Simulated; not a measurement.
Geometry optimisation, RKS PBE0-D4/def2-SVP.

Input:

```yaml
crystal:
  periodic: [false, false, false]
  atoms:
    - { symbol: C, position_ang: [-1.8806, 0.7038, -0.4265] }
    - { symbol: O, position_ang: [-0.7259, 0.2112, -0.9361] }
    - { symbol: C, position_ang: [0.0037, -0.3516, 0.1023] }
    - { symbol: "N", position_ang: [-0.0798, -1.7904, 0.1369] }
    - { symbol: Al, position_ang: [1.9618, 0.0437, -0.269] }
    - { symbol: O, position_ang: [2.9433, 1.0215, 0.9659] }
    - { symbol: F, position_ang: [2.7491, -0.5127, -1.7773] }
    - { symbol: H, position_ang: [-1.692, 1.6386, 0.2155] }
    - { symbol: H, position_ang: [-2.5211, -0.0025, 0.1444] }
    - { symbol: H, position_ang: [-2.535, 1.1071, -1.271] }
    - { symbol: H, position_ang: [-0.1909, 0.0851, 1.1425] }
    - { symbol: H, position_ang: [0.3791, -2.1772, 0.9838] }
    - { symbol: H, position_ang: [-1.2149, -1.9684, 0.2993] }
    - { symbol: H, position_ang: [2.7906, 1.9625, 0.718] }
basis:
  gaussian: { orbitals: def2-SVP }
hamiltonian:
  xc: pbe0
  dispersion: d4
relax:
  f_tol: 0.015
  max_steps: 40
output:
  orbitals: {}
```

Launched with:

```bash
$ dft run input.yaml --threads 2 --pin off --max-ram 3072MiB --backend cpu --events-out ev --progress --plain --runs-dir out
```

Where does it end, and by what steps?

The run ended unconverged. After 39 steps the energy has fallen by 2.745 eV; H13 moved furthest, 2.47 Å. Parted: O2–C3. Joined: O2–Al5.

```
step  energy less start (eV)  largest force component (eV/Å)  accepted
   0                  0.0000                           4.302       yes
   2                 -1.1099                           1.538       yes
   4                 -1.3199                           0.433       yes
   6                 -1.5791                           0.675       yes
   8                 -1.8488                           1.438       yes
  10                 -2.0280                           0.439       yes
  12                 -2.0700                           1.791       yes
  14                 -2.2289                           0.484       yes
  16                 -2.3492                           1.164       yes
  18                 -2.4720                           0.449       yes
  20                 -2.5591                           1.085       yes
  22                 -2.6678                           0.753       yes
  24                 -2.7026                           0.344       yes
  26                 -2.7176                           0.092       yes
  28                 -2.7293                           0.485       yes
  30                 -2.7376                           0.108       yes
  32                 -2.7371                           0.168        no
  34                 -2.7407                           0.060       yes
  36                 -2.7424                           0.034       yes
  38                 -2.7436                           0.055       yes
  39                 -2.7449                           0.025       yes
```

```xyz
14
Properties=species:S:1:pos:R:3
C -1.671 1.700 -1.071
O -0.942 0.580 -0.734
C 0.225 -1.256 1.303
N 0.632 -2.420 0.929
Al 0.609 0.172 -0.133
O 1.646 1.369 0.535
F 1.403 -0.999 -1.121
H -1.407 2.592 -0.467
H -2.754 1.523 -0.929
H -1.536 1.984 -2.135
H -0.270 -1.247 2.287
H 1.097 -2.438 0.005
H 0.524 -3.283 1.462
H 2.432 1.694 0.097
```

Time of the run: 6.1 min on 2 threads of Arm Neoverse N1, with other jobs on the host, peak memory 0.39 GiB.
